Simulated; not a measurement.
Species: Eu4+. Configuration: [Kr] 4d10 4f5 5s2 5p5 6s1 (not the ground configuration). Method: scalar-relativistic Kohn-Sham, BLYP, spin-polarised, spherical densities, finite nucleus; open shells are filled with parallel spins first (spin-orbit coupling, left out, can overturn this in heavy ions); Fermi nuclear charge, rms radius 5.1115 fm; computed with a radial shooting solver on a logarithmic mesh with Libxc functionals.

Unscreened Slater integrals over Kohn-Sham orbitals (eV). They are taken over the spin-up orbitals. Empty in this configuration: 5d.

F0(6s,6s): 8.7142
F0(6s,4f): 11.278
G3(6s,4f): 0.54600
F0(6s,5p): 10.493
G1(6s,5p): 1.0041
F0(6s,5s): 10.692
G0(6s,5s): 0.61158
F0(6s,5d): 9.9570
G2(6s,5d): 2.3939
F0(4f,4f): 30.989
F2(4f,4f): 14.907
F4(4f,4f): 9.3870
F6(4f,4f): 6.7627
F0(4f,5p): 19.948
F2(4f,5p): 7.0439
G2(4f,5p): 3.4515
G4(4f,5p): 2.7462
F0(4f,5s): 21.930
G3(4f,5s): 4.0149
F0(4f,5d): 16.085
F2(4f,5d): 4.5273
F4(4f,5d): 2.2886
G1(4f,5d): 1.9712
G3(4f,5d): 1.7113
G5(4f,5d): 1.3357
F0(5p,5p): 16.672
F2(5p,5p): 9.0523
F0(5p,5s): 17.623
G1(5p,5s): 11.914
F0(5p,5d): 14.325
F2(5p,5d): 7.2675
G1(5p,5d): 8.7048
G3(5p,5d): 5.4485
F0(5s,5s): 18.819
F0(5s,5d): 14.851
G2(5s,5d): 5.8186
F0(5d,5d): 12.851
F2(5d,5d): 6.8629
F4(5d,5d): 4.6223

Derived for the open shells (J is the average intra-shell exchange parameter used in DFT+U). 4f: F4/F2 = 0.630, F6/F2 = 0.454, J = (286 F2 + 195 F4 + 250 F6)/6435 = 1.210 eV. 5p: J = F2/5 = 1.810 eV.

The run behind this needed 0.29 s on one thread (processor not recorded).
